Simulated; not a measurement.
Reactions of BrH$_{6}$NSi$_{3}$, SMILES `[SiH3]N([SiH3])[Si]Br`.

Gas-phase electronic energies from the program, PBE0-D4/def2-TZVP geometries. CBS: MP2 limit from def2 TZ/QZ plus the TZ coupled-cluster correction, frozen cores. This one scheme is used for every species. Functionals use def2-TZVPP. For Br, Ga, Ge outer-core shells are correlated without core-valence functions, which leaves a few kJ/mol of doubt a bond. Scalar relativity is left out up to krypton. Each species was taken in one conformer, which may not be the lowest.

| reaction | PBE-D4 (kJ/mol) | LDA (SPW92) (kJ/mol) | HF/CBS(def2) (kJ/mol) | PBE0-D4 (kJ/mol) | CCSD(T)/CBS(def2) (kJ/mol) |
| --- | --- | --- | --- | --- | --- |
| `[SiH3]N([SiH3])[Si]Br` + `F[Si]S` → `S[Si]Br` + `F[Si]N([SiH3])[SiH3]` | -11 | -10 | -20 | -12 | -12 |
| `[SiH3]N([SiH3])[Si]Br` + `NBF` → `N[Si]Br` + `FBN([SiH3])[SiH3]` | 15 | 14 | -5 | 13 | 11 |
| `[SiH3]N([SiH3])[Si]Br` + `FBBr` → `Br[Si]Br` + `FBN([SiH3])[SiH3]` | -55 | -55 | -67 | -55 | -50 |
| `[SiH3]N([SiH3])[Si]Br` + ethane → `C[Si]Br` + `CN([SiH3])[SiH3]` | 157 | 157 | 149 | 157 | 162 |
| `[SiH3]N([SiH3])[Si]Br` + `[Cl][GaH2]` → `Cl[Si]Br` + `[SiH3][N]([SiH3])[GaH2]` | 48 | 49 | 61 | 54 | 50 |
| `[SiH3]N([SiH3])[Si]Br` + `C[O][GeH3]` → `CO[Si]Br` + `[SiH3][N]([SiH3])[GeH3]` | -25 | -27 | -39 | -27 | -29 |
| `[SiH3]N([SiH3])[Si]Br` + dimethylamine → `CN(C)[Si]Br` + `[SiH3]N[SiH3]` | -10 | -16 | -13 | -9 | -10 |
| `[SiH3]N([SiH3])[Si]Br` + H₂O → `O[Si]Br` + `[SiH3]N[SiH3]` | -27 | -29 | -60 | -27 | -24 |
| `[SiH3]N([SiH3])[Si]Br` + `NBCN` → `N[Si]N([SiH3])[SiH3]` + `NBCBr` | -5 | -9 | -7 | -5 | -10 |
| `[SiH3]N([SiH3])[Si]Br` + `O[Si]Cl` → `[SiH3]N([SiH3])[Si]Cl` + `O[Si]Br` | 0 | 0 | -2 | 0 | 2 |

Largest T1 diagnostic: 0.015, for `F[Si]S`.

Wall-clock times of runs on species here (3 to 13 atoms): PBE-D4/def2-TZVPP single point (28 runs), 0.25 to 8.5 s each on 2 to 4 threads, plus one NVIDIA H100 GPU for one of the runs; PBE0-D4/def2-TZVP vibrational analysis (28 runs), 0.8 s to 4.2 min each on 2 to 4 threads, plus one NVIDIA H100 GPU for one of the runs. They ran on various AMD EPYC, Arm Neoverse and Intel Xeon processors (where recorded). Some hosts and some GPUs were shared, so the times are rough. The program was a development build.
